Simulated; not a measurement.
Stretching the Te1–H2 bond in FHTe (SMILES F[TeH]) (multiplicity 1 held, fragments rigid). Energies count from the point at 1.668 Å.
Geometry at that point (charge 0, multiplicity 1):
```csv
atom,x (Å),y (Å),z (Å)
Te,0.1852,-0.0606,0.2005
H,1.3119,-0.3094,-1.0040
F,-1.2157,0.3844,-1.0470
```

R- and RO- levels are restricted; in cc, def2 and unpolarised 6-31G sets they are followed outwards from rest. Unrestricted levels (U-) break spin symmetry where that is lower. Active spaces are followed from a long bond inwards. Levels need not reach the same state.

Correlated levels freeze the cores. Filled d and f shells under p-block atoms count as core.

The values were computed with Gaussian orbitals. Each number belongs to the level named beside it. In def2 rows elements past Kr take small-core potentials, without spin–orbit coupling.

| level | energy at R = 5.337 Å (kcal/mol) |
|---|---|
| U-HF/def2-TZVPP | 48.48 |
| R-PBE/def2-TZVPP | 100.77 |
| U-PBE/def2-TZVPP | 69.31 |
| R-wB97X-V/def2-TZVPP | 148.30 |
| U-wB97X-V/def2-TZVPP | 70.96 |
| U-MP2/def2-TZVPP | [?] |
| R-CCSD(T)/def2-TZVPP | 61.80 |
| CASSCF(2,2)/def2-TZVPP | 62.07 |
| FIC-MRCISD+Q on CASSCF(2,2)/def2-TZVPP | 70.30 |

Restricted coupled cluster on a closed-shell reference ends too high or turns over as a bond breaks, so the R-CCSD(T) value at this length, which lies below FIC-MRCISD+Q, shows a failure of the method and is not the bond's true energy.

**Question.** Some entries are withheld; supply them.

**Answer.** 
- U-MP2/def2-TZVPP, energy at R = 5.337 Å (kcal/mol): 67.38

Doubts at one or more of the structures used: a spin-contaminated determinant (U-HF/def2-TZVPP, U-PBE/def2-TZVPP, U-wB97X-V/def2-TZVPP, U-MP2/def2-TZVPP); a restricted determinant that unrestricted orbitals would lower (R-PBE/def2-TZVPP, R-wB97X-V/def2-TZVPP, R-CCSD(T)/def2-TZVPP); other coupled-cluster roots lie near (R-CCSD(T)/def2-TZVPP).
